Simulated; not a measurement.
Geometry (Å), basis def2-TZVPD:
```xyz
3

Ge    -0.00263    -0.00150     0.06747
H      0.01752    -1.13989    -1.10628
H      0.06666     1.18781    -1.05270
```

Output of a run of the program:

```
WARN dft: RAYON_NUM_THREADS=1 ignored (pool sized by the plan → 1); use --threads N
Functional definition: wB97X
integrals: 0.02 GiB planned
516 factors; their error is unknown
integrals: 0.05 GiB planned
146 factors; integrals over basis functions are off by at most 4.8e-5 eV
mean field: 0.21 GiB planned
mean field evaluation 1: about -56549.8013 eV, gradient 1.5e1 eV
mean field evaluation 2: about -56550.0234 eV, gradient 1.3e1 eV
mean field evaluation 4: about -56550.1420 eV, gradient 3.3e-1 eV
mean field evaluation 8: about -56550.2858 eV, gradient 3.6e-3 eV
mean field -56550.28580546 eV, -2078.1846721900 hartree, gradient 1.7e-5 eV, S^2 0.000000; 0 other end points of the search recorded, 0 dependent functions left out
reference -56550.28578226 eV, -2078.1846713375 hartree; 17, 17 occupied and 55, 55 virtual orbitals, 516 factors
Total energy: -56550.28578226 eV, -2078.1846713375 hartree
```

Task: Write an input that produces this run.

Result: One answer among several that fit: 
Input:
```yaml
crystal:
  periodic: [false, false, false]
  atoms:
    - {symbol: Ge, position_ang: [-0.00263055, -0.00149746, 0.06746787]}
    - {symbol: H, position_ang: [0.01752085, -1.13988723, -1.10627570]}
    - {symbol: H, position_ang: [0.06665674, 1.18780607, -1.05269626]}
basis:
  gaussian:
    orbitals: def2-TZVPD
hamiltonian:
  xc: {name: wB97X}
```
